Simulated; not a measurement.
Ga(TeMe2)H3 (C₂H₉GaTe), 13 atoms. Hardware: 2 threads of AMD EPYC 7R13 on a shared host.

In the def2 sets Te takes a core potential; there is no spin–orbit coupling. Correlated methods freeze 15 core orbitals; core or outer-core shells of Ga, Te are correlated, in sets that lack core-valence functions.

How many basis functions does each of these runs have, and roughly what does it cost? B97M-V/def2-TZVP, charge 1 doublet at the geometry of the charge 0 singlet, energy, from earlier orbitals; PBE-D4/def2-TZVP, charge 0 singlet, energy and forces, from earlier orbitals; PBE-D4/def2-TZVPD, charge 0 singlet, energy, from earlier orbitals; PBE-D4/def2-SVP, charge 0 singlet, energy, from earlier orbitals; HF/STO-3G, charge 0 singlet, energy; B97M-V/def2-TZVPD, charge 0 singlet, energy, from earlier orbitals; ωB97M-V/def2-TZVP, charge 0 singlet, energy, from earlier orbitals; PBE-D4/def2-TZVPD, charge -1 doublet at the geometry of the charge 0 singlet, energy, from earlier orbitals; PBE-D4/def2-TZVP, charge 1 doublet at the geometry of the charge 0 singlet, energy, from earlier orbitals; RPA@PBE/def2-TZVP, charge 0 singlet, energy, from earlier orbitals; PBE0-D4/def2-TZVP, charge 0 triplet at the geometry of the charge 0 singlet, energy; PBE-D4/def2-SVP, charge 0 singlet, relaxation, 7 steps.

Other jobs shared the machine, so times can vary by a factor of up to 3. A dash marks memory too small to be measured apart from the calling script's.

| run | functions | fitting or Cholesky vectors | wall time | peak host memory (GiB) |
| --- | --- | --- | --- | --- |
| HF/STO-3G, charge 0 singlet, energy | 64 | 737 | 0.8 s | – |
| PBE-D4/def2-SVP, charge 0 singlet, energy, from earlier orbitals | 131 | 1513 | 2 s | – |
| PBE-D4/def2-TZVP, charge 0 singlet, energy and forces, from earlier orbitals | 214 | 1510 | 4 s | – |
| PBE-D4/def2-TZVPD, charge 0 singlet, energy, from earlier orbitals | 268 | 1632 | 4.9 s | – |
| PBE-D4/def2-TZVP, charge 1 doublet at the geometry of the charge 0 singlet, energy, from earlier orbitals | 214 | 1510 | 7.5 s | – |
| RPA@PBE/def2-TZVP, charge 0 singlet, energy, from earlier orbitals | 214 | 1642 | 8.5 s | 0.6 |
| PBE-D4/def2-TZVPD, charge -1 doublet at the geometry of the charge 0 singlet, energy, from earlier orbitals | 268 | 1632 | 13 s | – |
| PBE-D4/def2-SVP, charge 0 singlet, relaxation, 7 steps | 131 | 1513 | 13 s | – |
| ωB97M-V/def2-TZVP, charge 0 singlet, energy, from earlier orbitals | 214 | 1570 | 14 s | 0.87 |
| PBE0-D4/def2-TZVP, charge 0 triplet at the geometry of the charge 0 singlet, energy | 214 | 1607 | 16 s | 0.95 |
| B97M-V/def2-TZVPD, charge 0 singlet, energy, from earlier orbitals | 268 | 1632 | 19 s | 0.57 |
| B97M-V/def2-TZVP, charge 1 doublet at the geometry of the charge 0 singlet, energy, from earlier orbitals | 214 | 1510 | 27 s | 0.61 |
